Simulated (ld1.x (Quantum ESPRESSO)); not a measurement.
Ca: TM pseudisation with PBE, scalar-relativistic reference atom.

Input for ld1.x (Quantum ESPRESSO) 7.5:

```
&input
   title='Ca', zed=20., rel=1, dft='PBE', iswitch=3,
   config='[Ar] 3d0 4s1.75 4p0.25',
   nld=3, rlderiv=3.70, eminld=-2.0, emaxld=5.0, deld=0.02
 /
 &inputp
   pseudotype=2, tm=.true., lloc=0,
   nlcc=.false.,
   file_pseudopw='Ca.UPF', file_wfcaegen='ae.wfc', file_wfcncgen='nc.wfc', file_beta='beta', file_chi='chi'
 /
3
4P  2  1   0.25   0.00  3.25  3.25  0.0
3D  3  2   0.00   0.00  2.80  2.80  0.0
4S  1  0   1.75   0.00  3.40  3.40  0.0
 &test
   configts(1)='3d0 4s1.75 4p0.25'
 /
```

Command:

```bash
ld1.x < Ca.in > Ca.out
```

Output (shortened: banner, matrices, multipoles, cross overlaps and the repeated all-electron block are left out):

```
Program LD1 v.7.5
     --------------------------- All-electron run ----------------------------

     Ca
     scalar relativistic calculation

     atomic number is 20.00
     dft =PBE   lsd =0 sic =0 latt =0  beta=0.20 tr2=1.0E-14
     Exchange-correlation= PBE
                           (   1   4   3   4   0   0   0)
     mesh =1169 r(mesh) =  99.90979 a.u. xmin = -7.00 dx = 0.01250
     1 Ry =  13.60569312 eV, c = 137.03599908

     n l     nl                  e(Ry)          e(Ha)          e(eV)
     1 0     1S 1( 2.00)      -290.3028      -145.1514     -3949.7708
     2 0     2S 1( 2.00)       -30.4822       -15.2411      -414.7315
     2 1     2P 1( 6.00)       -24.6293       -12.3147      -335.0989
     3 0     3S 1( 2.00)        -3.4871        -1.7435       -47.4444
     3 1     3P 1( 6.00)        -2.0842        -1.0421       -28.3563
     3 2     3D 1( 0.00)        -0.1637        -0.0818        -2.2271
     4 0     4S 1( 1.75)        -0.2897        -0.1449        -3.9417
     4 1     4P 1( 0.25)        -0.1139        -0.0569        -1.5491

     final scf error:  2.9E-15 reached in  24 iterations

     Etot =   -1360.608615 Ry,    -680.304307 Ha,  -18512.023275 eV

     Ekin =    1369.854208 Ry,     684.927104 Ha,   18637.815976 eV
     Encl =   -3230.925118 Ry,   -1615.462559 Ha,  -43958.975654 eV
     Eh   =     572.404054 Ry,     286.202027 Ha,    7787.953897 eV
     Exc  =     -71.941759 Ry,     -35.970879 Ha,    -978.817495 eV

     normalization and overlap integrals

     s(1S/1S) =  1.000000  <r> =   0.0768  <r2> =    0.0079  r(max) =   0.0500
     s(2S/2S) =  1.000000  <r> =   0.3643  <r2> =    0.1572  r(max) =   0.2987
     s(2P/2P) =  1.000000  <r> =   0.3278  <r2> =    0.1330  r(max) =   0.2477
     s(3S/3S) =  1.000000  <r> =   1.1558  <r2> =    1.5420  r(max) =   0.9918
     s(3P/3P) =  1.000000  <r> =   1.2704  <r2> =    1.9048  r(max) =   1.0427
     s(3D/3D) =  1.000000  <r> =   2.3184  <r2> =    7.5434  r(max) =   1.2735
     s(4S/4S) =  1.000000  <r> =   3.9981  <r2> =   18.3394  r(max) =   3.3763
     s(4P/4P) =  1.000000  <r> =   5.3632  <r2> =   33.5058  r(max) =   4.3352

     ------------------------ End of All-electron run ------------------------

     --------------------- Generating NC pseudopotential ---------------------

      Generating local pot.: lloc=0, matching radius rcloc =   3.4000

      Wfc   4P  rcut= 3.252  Using Troullier-Martins method

      Wfc   3D  rcut= 2.799  Using Troullier-Martins method

     ------------------- End of pseudopotential generation -------------------

     Computing logarithmic derivative in   3.70817
     Computing logarithmic derivative in   3.70817
     Computing the partial wave expansion
       no projector for channel:   0
     R is outside the sphere for l=    1 j= 0.00
     R is outside the sphere for l=    2 j= 0.00

     ---------------------- Testing the pseudopotential ----------------------

     Ca
     scalar relativistic calculation

     atomic number is 20.00   valence charge is  2.00
     dft =PBE   lsd =0 sic =0 latt =0  beta=0.20 tr2=1.0E-14
     mesh =1169 r(mesh) =  99.90979 xmin = -7.00 dx = 0.01250

     n l     nl             e AE (Ry)        e PS (Ry)    De AE-PS (Ry)
     3 2     3D   1( 0.00)       -0.16369       -0.16369       -0.00000
     1 0     4S   1( 1.75)       -0.28971       -0.28971        0.00000
     2 1     4P   1( 0.25)       -0.11386       -0.11386       -0.00000

     eps = 8.1E-15  iter = 13

     Etot =   -1360.608615 Ry,    -680.304307 Ha,  -18512.023275 eV
     Etotps =    -1.257385 Ry,      -0.628692 Ha,     -17.107592 eV

     Ekin =       0.327550 Ry,       0.163775 Ha,       4.456544 eV
     Encl =      -1.954697 Ry,      -0.977348 Ha,     -26.595004 eV
     Ehrt =       0.867080 Ry,       0.433540 Ha,      11.797228 eV
     Ecxc =      -0.500519 Ry,      -0.250260 Ha,      -6.809910 eV
     Epseu=       0.003201 Ry,       0.001600 Ha,       0.043549 eV

     ---------------------- End of pseudopotential test ----------------------
```

Generation and configuration tests took about 3.7 s on one core of a shared server CPU.

Transferability test of the new file with ld1.x, input:

```
&input
   title='Ca', zed=20., rel=1, dft='PBE', iswitch=2,
   config='[Ar] 3d0 4s1.75 4p0.25'
 /
 &test
   file_pseudo='Ca.UPF', nconf=8,
   configts(1)='3d0 4s1.75 4p0.25',
   configts(2)='3d0 4s2 4p0',
   configts(3)='3d0 4s1 4p0',
   configts(4)='3d0 4s1.5 4p0',
   configts(5)='3d0.5 4s1.5 4p0',
   configts(6)='3d0 4s0 4p2',
   configts(7)='3d0 4s1 4p1',
   configts(8)='3d0 4s0 4p1'
 /
```

```bash
ld1.x < Ca.test.in > Ca.test.out
```

Pseudopotential blocks of its output, shortened (energy terms left out):

```
     ---------------------- Testing the pseudopotential ----------------------

     n l     nl             e AE (Ry)        e PS (Ry)    De AE-PS (Ry)
     3 2     3D   1( 0.00)       -0.16369       -0.16369       -0.00000
     1 0     4S   1( 1.75)       -0.28971       -0.28971        0.00000
     2 1     4P   1( 0.25)       -0.11386       -0.11386       -0.00000

     eps = 8.6E-15  iter = 12

     Etot =   -1360.608615 Ry,    -680.304307 Ha,  -18512.023275 eV
     Etotps =    -1.257385 Ry,      -0.628692 Ha,     -17.107592 eV

     ---------------------- End of pseudopotential test ----------------------

          ---------------------- Testing the pseudopotential ----------------------

     n l     nl             e AE (Ry)        e PS (Ry)    De AE-PS (Ry)
     3 2     3D   1( 0.00)       -0.14307       -0.14529        0.00221
     1 0     4S   1( 2.00)       -0.27681       -0.27702        0.00020
     2 1     4P   1( 0.00)       -0.10309       -0.10298       -0.00011

     eps = 8.5E-15  iter = 12

     Etot =   -1360.652303 Ry,    -680.326152 Ha,  -18512.617684 eV
     Etotps =    -1.301117 Ry,      -0.650558 Ha,     -17.702592 eV
     dEtot_ae =      -0.043688 Ry
     dEtot_ps =      -0.043732 Ry,   Delta E=       0.000044 Ry

     ---------------------- End of pseudopotential test ----------------------

          ---------------------- Testing the pseudopotential ----------------------

     n l     nl             e AE (Ry)        e PS (Ry)    De AE-PS (Ry)
     3 2     3D   1( 0.00)       -0.61281       -0.59759       -0.01522  !
     1 0     4S   1( 1.00)       -0.65894       -0.65680       -0.00214
     2 1     4P   1( 0.00)       -0.43600       -0.43682        0.00082

     eps = 6.9E-16  iter = 14

     Etot =   -1360.188587 Ry,    -680.094293 Ha,  -18506.308499 eV
     Etotps =    -0.837512 Ry,      -0.418756 Ha,     -11.394938 eV
     dEtot_ae =       0.420028 Ry
     dEtot_ps =       0.419872 Ry,   Delta E=       0.000156 Ry

     ---------------------- End of pseudopotential test ----------------------

          ---------------------- Testing the pseudopotential ----------------------

     n l     nl             e AE (Ry)        e PS (Ry)    De AE-PS (Ry)
     3 2     3D   1( 0.00)       -0.36541       -0.36326       -0.00214
     1 0     4S   1( 1.50)       -0.46168       -0.46192        0.00023
     2 1     4P   1( 0.00)       -0.26285       -0.26352        0.00067

     eps = 5.0E-15  iter = 12

     Etot =   -1360.468290 Ry,    -680.234145 Ha,  -18510.114061 eV
     Etotps =    -1.116956 Ry,      -0.558478 Ha,     -15.196955 eV
     dEtot_ae =       0.140325 Ry
     dEtot_ps =       0.140429 Ry,   Delta E=      -0.000105 Ry

     ---------------------- End of pseudopotential test ----------------------

          ---------------------- Testing the pseudopotential ----------------------

     n l     nl             e AE (Ry)        e PS (Ry)    De AE-PS (Ry)
     3 2     3D   1( 0.50)       -0.08124       -0.15206        0.07082  !
     1 0     4S   1( 1.50)       -0.25267       -0.24223       -0.01044  !
     2 1     4P   1( 0.00)       -0.09176       -0.08563       -0.00612  !

     eps = 7.9E-16  iter = 20

     Etot =   -1360.574926 Ry,    -680.287463 Ha,  -18511.564909 eV
     Etotps =    -1.255222 Ry,      -0.627611 Ha,     -17.078164 eV
     dEtot_ae =       0.033689 Ry
     dEtot_ps =       0.002163 Ry,   Delta E=       0.031526 Ry

     ---------------------- End of pseudopotential test ----------------------

          ---------------------- Testing the pseudopotential ----------------------

     n l     nl             e AE (Ry)        e PS (Ry)    De AE-PS (Ry)
     3 2     3D   1( 0.00)       -0.29651       -0.25886       -0.03764  !
     1 0     4S   1( 0.00)       -0.36535       -0.35823       -0.00713  !
     2 1     4P   1( 2.00)       -0.17559       -0.17435       -0.00124

     eps = 1.5E-15  iter = 19

     Etot =   -1360.288389 Ry,    -680.144194 Ha,  -18507.666378 eV
     Etotps =    -0.941078 Ry,      -0.470539 Ha,     -12.804015 eV
     dEtot_ae =       0.320226 Ry
     dEtot_ps =       0.316307 Ry,   Delta E=       0.003919 Ry

     ---------------------- End of pseudopotential test ----------------------

          ---------------------- Testing the pseudopotential ----------------------

     n l     nl             e AE (Ry)        e PS (Ry)    De AE-PS (Ry)
     3 2     3D   1( 0.00)       -0.22273       -0.21274       -0.00999  !
     1 0     4S   1( 1.00)       -0.32482       -0.32320       -0.00162
     2 1     4P   1( 1.00)       -0.14269       -0.14264       -0.00005

     eps = 5.5E-15  iter = 16

     Etot =   -1360.474315 Ry,    -680.237158 Ha,  -18510.196032 eV
     Etotps =    -1.123605 Ry,      -0.561802 Ha,     -15.287423 eV
     dEtot_ae =       0.134300 Ry
     dEtot_ps =       0.133780 Ry,   Delta E=       0.000520 Ry

     ---------------------- End of pseudopotential test ----------------------

          ---------------------- Testing the pseudopotential ----------------------

     n l     nl             e AE (Ry)        e PS (Ry)    De AE-PS (Ry)
     3 2     3D   1( 0.00)       -0.68845       -0.62751       -0.06094  !
     1 0     4S   1( 0.00)       -0.70508       -0.68803       -0.01705  !
     2 1     4P   1( 1.00)       -0.48015       -0.47446       -0.00569  !

     eps = 5.7E-15  iter = 15

     Etot =   -1359.964547 Ry,    -679.982274 Ha,  -18503.260290 eV
     Etotps =    -0.620283 Ry,      -0.310142 Ha,      -8.439381 eV
     dEtot_ae =       0.644068 Ry
     dEtot_ps =       0.637102 Ry,   Delta E=       0.006966 Ry

     ---------------------- End of pseudopotential test ----------------------
```
